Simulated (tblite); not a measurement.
C6H10OSSi.
Cartesian coordinates in Å at the GFN2-xTB level; atoms count from 1:
```
atom  x, y, z in Å
C1     4.3919    0.5615   -0.3361
C2     3.2589   -0.1080   -0.1421
C3     1.9487    0.4697   -0.3270
C4     0.8052   -0.2007   -0.1592
Si5   -0.8762    0.5654   -0.4010
O6    -1.8561   -0.5622   -1.0559
C7    -3.1573   -0.6469   -0.5544
C8    -3.1492   -0.4826    0.9581
S9    -2.0380    0.8971    1.3919
H10    4.3881    1.5941   -0.6450
H11    5.3566    0.1057   -0.1937
H12    3.2860   -1.1452    0.1673
H13    1.9226    1.5093   -0.6259
H14    0.8637   -1.2414    0.1408
H15   -0.9135    1.8126   -1.1540
H16   -3.7731    0.1367   -1.0107
H17   -3.5621   -1.6244   -0.8335
H18   -2.7656   -1.3783    1.4463
H19   -4.1403   -0.2531    1.3417
```

Method: GFN2-xTB as coded in tblite; computed harmonic values from a numerical Hessian at the method's own geometry, unscaled. Against measured fundamentals such values can be off by several per cent, at times by over 20. Modes of hydrogen on silicon can be 10 to 20 % off. One conformer, not necessarily the lowest.

Harmonic wavenumbers (cm⁻¹): 31.4, 60.0, 87.3, 127.3, 134.8, 203.4, 220.8, 236.5, 305.6, 384.3, 460.6, 497.6, 539.4, 586.1, 628.6, 687.0, 708.3, 768.7, 787.5, 845.5, 859.9, 889.8, 951.0, 981.4, 984.4, 1013.7, 1034.8, 1103.1, 1139.8, 1152.6, 1189.5, 1217.5, 1247.6, 1282.9, 1297.3, 1320.7, 1406.8, 1446.4, 1480.6, 1634.9, 1657.9, 2301.2, 2917.9, 2950.8, 2984.3, 3020.2, 3023.5, 3051.3, 3063.0, 3100.5, 3131.5.

A = 3155, B = 505.5, C = 467.5 MHz; mass 158.022 u (most abundant isotopes); point group C1, symmetry number 1.

What is the zero-point energy?

½Σν̃ = 31569 cm⁻¹ = 90.26 kcal/mol.

Give the ideal-gas entropy at 350 K and 1 bar in the rigid-rotor, harmonic-oscillator model (classical rotation).

Translation 41.90, rotation 30.92, vibration 39.11: S = 111.9 cal/(mol K).

And Cp and H(350 K) − H(0)?

Cp = 46.31 cal/(mol K), of which vibrations give 38.36 (their classical limit is 51 R = 101.3); H(350 K) − H(0) = 9.69 kcal/mol without the zero-point energy, 6.91 from vibrations.

Blend soft modes into free rotors: weight 1/[1 + (100 cm⁻¹/ν̃)⁴] for the oscillator and the rest for a rotor with moment μB/(μ + B), μ = h/(8π²ν), B = 10⁻⁴⁴ kg m². What vibrational entropy results?

35.32 cal/(mol K) in place of 39.11, which changes −T·S at 350 K by +1.33 kcal/mol.

What must be added to the electronic energy to get the Gibbs energy at 350 K and 1 bar?

ZPE + [H(350 K) − H(0)] − T·S = 90.26 + 9.69 − 39.18 = 60.77 kcal/mol.

How do the functions run with temperature in this model?

```json
{"T (K)": "150", "S (cal/(mol K))": "83.0", "Cp (cal/(mol K))": "25.2", "H − H(0) (kcal/mol)": "2.55", "G − H(0) (kcal/mol)": "-9.89", "ln q(vib)": "3.92"}
{"T (K)": "250", "S (cal/(mol K))": "98.2", "Cp (cal/(mol K))": "35.6", "H − H(0) (kcal/mol)": "5.59", "G − H(0) (kcal/mol)": "-18.97", "ln q(vib)": "6.88"}
{"T (K)": "298.15", "S (cal/(mol K))": "105.0", "Cp (cal/(mol K))": "40.9", "H − H(0) (kcal/mol)": "7.43", "G − H(0) (kcal/mol)": "-23.86", "ln q(vib)": "8.27"}
{"T (K)": "400", "S (cal/(mol K))": "118.4", "Cp (cal/(mol K))": "51.2", "H − H(0) (kcal/mol)": "12.13", "G − H(0) (kcal/mol)": "-35.25", "ln q(vib)": "11.16"}
{"T (K)": "600", "S (cal/(mol K))": "142.3", "Cp (cal/(mol K))": "66.5", "H − H(0) (kcal/mol)": "24.01", "G − H(0) (kcal/mol)": "-61.38", "ln q(vib)": "16.67"}
{"T (K)": "900", "S (cal/(mol K))": "172.2", "Cp (cal/(mol K))": "80.7", "H − H(0) (kcal/mol)": "46.27", "G − H(0) (kcal/mol)": "-108.72", "ln q(vib)": "24.36"}
```

q(vib) and H(0) count from the zero-point level.

Which modes carry the vibrational entropy at 350 K?

31.4 cm⁻¹: 6.06; 60.0 cm⁻¹: 4.77; 87.3 cm⁻¹: 4.03; 127.3 cm⁻¹: 3.30; 134.8 cm⁻¹: 3.19; 203.4 cm⁻¹: 2.40 cal/(mol K); the other 45 give 15.36 together.

Hindered rotation and anharmonicity are outside this model. Other conformers, if any are populated, would add a mixing term that is left out. The structure is chiral; the term R ln 2 for an equal mix with its mirror image is left out.

Time: 1.6 s. Hardware: Arm Neoverse N1, one thread, shared host with 64 logical CPUs at a one-minute load of 56. This covers the Hessian and the dipole derivatives.
